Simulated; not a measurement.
Reactions of `F[B](F)[SnH3]`.

Calculated with an electronic-structure code (gas phase, PBE0-D4/def2-TZVP geometries, no zero-point term in ΔE). CCSD(T)/CBS adds triple-zeta CCSD(T) − MP2 to the extrapolated MP2 energy (def2 sets, frozen cores). This one scheme is used for every species. Functionals use def2-TZVPP. Elements past krypton have def2 core potentials. For Ge, Se, Sn outer-core shells are correlated without core-valence functions, which leaves a few kJ/mol of doubt a bond. Scalar relativity is left out up to krypton. Each species was taken in one conformer, which may not be the lowest.

```csv
reaction,ωB97M-V (kcal/mol),PBE-D4 (kcal/mol),r2SCAN-D4 (kcal/mol),ωB97X-V (kcal/mol),CCSD(T)/CBS(def2) (kcal/mol)
`F[B](F)[SnH3]` + H₂Se → `FB(F)[SeH]` + `[SnH4]`,-15.4,-15.3,-16.8,-15.4,-14.8
`F[B](F)[SnH3]` + `C[SeH]` → `C[Se][SnH3]` + `FBF`,-20.3,-19.5,-20.8,-20.0,-22.4
`F[B](F)[SnH3]` + acetic acid → `CC(=O)OB(F)F` + `[SnH4]`,-24.0,-20.5,-24.4,-23.6,-23.0
`F[B](F)[SnH3]` + `BC` → `B[CH2][SnH3]` + `FBF`,-5.7,-5.4,-5.9,-4.8,-7.9
`F[B](F)[SnH3]` + `CNCC(F)(F)F` → `FB(F)C(F)(F)F` + `CN[CH2][SnH3]`,9.3,7.9,9.0,9.7,8.3
`F[B](F)[SnH3]` + `O=COC[SiH3]` → `O=CB(F)F` + `[SiH3]C[O][SnH3]`,10.9,13.9,12.9,11.1,8.1
`F[B](F)[SnH3]` + `[OH][GeH2][F]` → boron trifluoride + `[OH][GeH2][SnH3]`,-26.7,-27.0,-28.0,-25.2,-27.7
`F[B](F)[SnH3]` + acetylene → `C#CB(F)F` + `[SnH4]`,-12.7,-12.5,-14.2,-12.5,-11.7
`F[B](F)[SnH3]` + `C=CC(C)=N` → `C[B](F)[SnH3]` + `C=CC(=N)F`,33.5,30.5,31.4,33.0,35.2
```

Largest T1 diagnostic: 0.015, for `O=COC[SiH3]`.

Wall times of runs on species here (3 to 13 atoms): PBE-D4/def2-TZVPP single point (25 runs), 0.4 to 3.4 s each on 2 to 4 threads, plus one NVIDIA H100 GPU for one of the runs; PBE0-D4/def2-TZVP vibrational analysis (20 runs), 4.5 s to 2.5 min each on 2 to 4 threads, plus one NVIDIA H100 GPU for one of the runs. They ran on various AMD EPYC, Arm Neoverse and Intel Xeon processors (where recorded). Some hosts and some GPUs were shared with other jobs. The program was a development build.
